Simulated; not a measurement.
Reaction (isomerisation): `[BH2][Zn][CH2]C` → `C[B](C)[ZnH]`

Gas-phase electronic energies from the program, PBE0-D4/def2-TZVP geometries. CBS: MP2 limit from def2 TZ/QZ plus the TZ coupled-cluster correction, frozen cores. DFT in def2-TZVPP. B3LYP here is the variant with VWN-RPA as its local correlation; programs differ in this. Scalar relativity is left out up to krypton. Each species was taken in one conformer, which may not be the lowest.

`[BH2][Zn][CH2]C`:

```xyz
11

B     1.722    0.133   -2.493
Zn    0.470   -0.280   -0.886
C    -0.715   -0.666    0.632
C    -0.885    0.472    1.640
H     1.539    1.052   -3.243
H     2.691   -0.528   -2.750
H    -1.694   -0.955    0.230
H    -0.336   -1.560    1.141
H     0.067    0.762    2.094
H    -1.300    1.371    1.175
H    -1.558    0.200    2.460
```

`C[B](C)[ZnH]`:

```xyz
11

C     0.295    1.395   -0.441
B     0.146   -0.074    0.079
C    -1.263   -0.573    0.548
Zn    1.767   -1.407   -0.017
H     1.279    1.846   -0.292
H     0.181    1.323   -1.536
H    -0.479    2.087   -0.091
H    -1.696   -1.084   -0.329
H    -1.963    0.221    0.827
H    -1.247   -1.334    1.332
H     2.979   -2.399   -0.080
```

CCSD(T)/CBS gives -81.8 kJ/mol.

**Question.** Another level gave -91.6 kJ/mol. Which?
A. B3LYP-D4/def2-TZVPP
B. CCSD(T)/def2-TZVPP
C. SCS-MP2/def2-TZVPP
D. r2SCAN-D4/def2-TZVPP

**Answer.** A. B3LYP-D4 -91.6, CCSD(T)/def2-TZVPP -82.1, r2SCAN-D4 -96.2, SCS-MP2/def2-TZVPP -76.9 kJ/mol.

Largest T1 diagnostic among the species: 0.013.

The D4 term adds −3.7 kJ/mol with B3LYP and −2.1 kJ/mol with PBE0; it sums over pairs of atoms, weighted by their polarisabilities, and B3LYP, whose exchange is more repulsive, gets the larger term.

Wall times of runs on species here (11 atoms): PBE0-D4/def2-TZVPP single point (2 runs), 2.7 to 2.9 s each; B3LYP-D4/def2-TZVPP single point (2 runs), 4.3 to 4.6 s each; r2SCAN-D4/def2-TZVPP single point (2 runs), 4.5 to 4.6 s each; PBE0-D4/def2-TZVP relaxation (2 runs), 18 to 50 s each; PBE0-D4/def2-TZVP vibrational analysis, 2.2 min. They ran on 4 threads of Arm Neoverse V2 (where recorded). Some hosts were shared with other jobs. The program was a development build.
